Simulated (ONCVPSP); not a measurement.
# rubidium (Rb): ONCV pseudisation with Wu-Cohen, scalar-relativistic reference atom.

* Element: Rb (Z = 37)
* Generator: ONCVPSP 4.0.1
* Type: optimised norm-conserving Vanderbilt (ONCV)
* Functional: Wu-Cohen
* Relativity: scalar-relativistic
* Frozen core: [Kr]
* Valence charge: 1
* Reference configuration: 5s1
* Partial waves: 5s: rc 3.25 bohr, ncon 5, nbas 9, qcut 2.4 1/bohr, 2 projectors, debl 3.8 Ha; p scattering state at 0.21 Ha: rc 2.95 bohr, ncon 5, nbas 8, qcut 3 1/bohr, 3 projectors, debl 1.7 Ha; d scattering state at 0.06 Ha: rc 3.00 bohr, ncon 3, nbas 8, qcut 3 1/bohr, 2 projectors, debl 3.2 Ha
* Local potential: polynomial inside 2.95 bohr (lpopt 5, dvloc0 6 Ha)
* Core correction: Teter function, parameters optimised by the program

Problem. Is a potential produced?

Solution. No. ONCVPSP 4.0.1 stopped with "optimize: ERROR ps0norm > uunorm, code will stop": the continuity conditions at rc already need more norm inside rc than the all-electron wave has, so norm conservation cannot be met. It happened in the s channel.

The ONCVPSP run behind this lasted 0.52 s of wall time on one thread (processor not recorded).
